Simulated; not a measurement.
Values are calculated unless marked as measured or tabulated.
Q: These are the eigenvalues of the occupied orbitals of an atom or ion with whole-number occupations (eV). Code: a radial shooting solver on a logarithmic mesh with Libxc functionals. Model: Dirac Kohn-Sham, PBE, spin-unpolarised, spherical densities, point nucleus.

1s1/2: -157981.3
2s1/2: -36943.21
2p1/2: -36042.19
2p3/2: -29448.43
3s1/2: -14464.91
3p1/2: -14129.32
3p3/2: -12354.98

Which element is it, and in what charge state? The configuration may be excited. Open shells, if any, are shared by 2j + 1.

A: Z = 102, nobelium, charge +84: No84+ in [Ar]. The list shows which subshells hold electrons but not how many an open one holds; the 1s level, -5805.7 hartree, gives Z - s = 107.8 by -(Z - s)^2/2, which with screening and relativity narrows Z to a few neighbours, and the depths of the outer levels then fix element, charge and occupations together.

Timing: the run behind this took 3.8 s (wall time) on one thread (processor not recorded).
